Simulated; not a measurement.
The numbers below are computed, except where a source is named.
Spin polarisation of the 7s1 shell in No+. Start: [Rn] 5f14 7s(up 0.5, down 0.5); electrons of 7s are moved from spin down to spin up, other shells keep equal spins. Code: a radial shooting solver on a logarithmic mesh with Libxc functionals. Model: non-relativistic Kohn-Sham, r2SCAN, spin-polarised, spherical densities, point nucleus; meta-GGA in the generalised Kohn-Sham scheme. Estimate the energy gained and the exchange splitting at a moment of 0.75 Bohr magnetons.

Answer. At moment 0.75 the spin-polarisation energy is -0.214 eV and the 7s exchange splitting 1.167 eV, that is 1.556 eV per Bohr magneton; E = -I m^2/4 would give I = 1.523 eV.

Cost: of two timed runs behind this, the shorter needed 0.24 s of wall time and the longer 0.31 s, on one thread (processor not recorded).
